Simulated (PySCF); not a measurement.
A PySCF script (with the pyscf-properties extension) for the NMR shieldings of SMILES C1[C@@H](F)C[C@@](C)(F)[GeH2][CH2]1, C6H12F2Ge, on a GFN2-xTB geometry:

```python
import basis_set_exchange as bse
import numpy as np
from pyscf import gto, dft
from pyscf.prop import nmr

atoms = """
C     2.516976   -0.012036    0.597297
C     1.184104   -0.053384   -0.130905
F     1.465457   -0.257450   -1.489574
C     0.335710   -1.221448    0.362522
C    -1.079939   -1.322081   -0.212898
F    -1.014142   -1.477227   -1.582644
C    -2.016968   -0.154475    0.100311
C    -1.642752    1.118453   -0.655200
Ge    0.169827    1.668878   -0.113254
H     2.356333    0.224792    1.646463
H     3.147052    0.758346    0.156797
H     3.030848   -0.969407    0.518618
H     0.860310   -2.151444    0.121707
H     0.250824   -1.146148    1.448355
H    -1.530805   -2.252780    0.164211
H    -3.032207   -0.453095   -0.175119
H    -1.997949    0.017223    1.179583
H    -1.647456    0.914583   -1.726367
H    -2.386256    1.892260   -0.465014
H     0.838596    2.650625   -1.029955
H     0.183517    2.242757    1.284596
"""
names = dict.fromkeys(["C", "F", "Ge", "H"], "pcSseg-1")
basis = {el: gto.basis.parse(bse.get_basis(n, elements=[el], fmt="nwchem")) for el, n in names.items()}
mol = gto.M(atom=atoms, basis=basis, charge=0, verbose=0)
mf = dft.RKS(mol, xc="PBE0")
mf.grids.level = 2
mf.grids.alignment = dft.numint.BLKSIZE   # the property module wants whole blocks of grid points
mf.conv_tol = 1e-9
mf.kernel()

calc = nmr.RKS(mf)   # GIAO
C = mf.mo_coeff
Co = C[:, mf.mo_occ > 0]
resp = mf.gen_response(singlet=True, hermi=2)
def vind(x):   # induced exchange potential for any number of trial vectors
    d = np.einsum("pi,xij,qj->xpq", C, 2 * x.reshape(-1, C.shape[1], Co.shape[1]), Co, optimize=True)
    return np.einsum("xpq,pi,qj->xij", resp(d - d.transpose(0, 2, 1)), C, Co, optimize=True).ravel()
mo1, _ = nmr.rhf.solve_mo1(calc, with_cphf=vind)
sigma = calc.kernel(mo1)
for i, s in enumerate(sigma):   # ppm
    w = np.linalg.eigvalsh((s + s.T) / 2)
    print("%2d %-2s iso %8.1f  s11 %8.1f  s22 %8.1f  s33 %8.1f" % (i, mol.atom_pure_symbol(i), w.mean(), *w))
```

**Question.** What are the results?

**Answer.** 
```
 0 C  iso    156.3  s11    138.1  s22    144.6  s33    186.0
 1 C  iso     91.7  s11     56.7  s22     65.4  s33    152.9
 2 F  iso    360.4  s11    332.0  s22    367.8  s33    381.5
 3 C  iso    138.5  s11    128.7  s22    132.4  s33    154.4
 4 C  iso     95.7  s11     63.8  s22     78.8  s33    144.3
 5 F  iso    392.5  s11    338.2  s22    407.8  s33    431.5
 6 C  iso    153.9  s11    145.6  s22    151.4  s33    164.7
 7 C  iso    182.0  s11    171.0  s22    183.5  s33    191.6
 8 Ge iso   1485.5  s11   1443.4  s22   1448.6  s33   1564.4
 9 H  iso     30.6  s11     26.5  s22     28.7  s33     36.6
10 H  iso     29.8  s11     25.1  s22     28.3  s33     35.9
11 H  iso     30.1  s11     26.1  s22     27.9  s33     36.1
12 H  iso     29.1  s11     24.6  s22     28.8  s33     33.9
13 H  iso     30.4  s11     27.0  s22     29.4  s33     34.8
14 H  iso     26.5  s11     23.9  s22     24.7  s33     31.0
15 H  iso     29.1  s11     23.6  s22     27.0  s33     36.6
16 H  iso     30.3  s11     27.2  s22     27.9  s33     35.9
17 H  iso     29.8  s11     25.7  s22     27.6  s33     36.0
18 H  iso     30.7  s11     24.7  s22     27.8  s33     39.5
19 H  iso     27.7  s11     21.6  s22     22.1  s33     39.5
20 H  iso     27.8  s11     21.6  s22     22.8  s33     39.1
```

These numbers come from an equivalent density-fitted implementation of the same equations, which agrees with the script to about 0.01 ppm for H and up to a few tenths of a ppm for heavy atoms, so last digits may differ.

Relativistic effects, spin–orbit coupling among them, are left out; they matter for Ge and for the light atoms bonded to it.

Size and cost of the density-fitted run: 237 basis functions, 65 s wall time on 1 thread of an Arm Neoverse V1, shared host; peak memory 1 GiB.
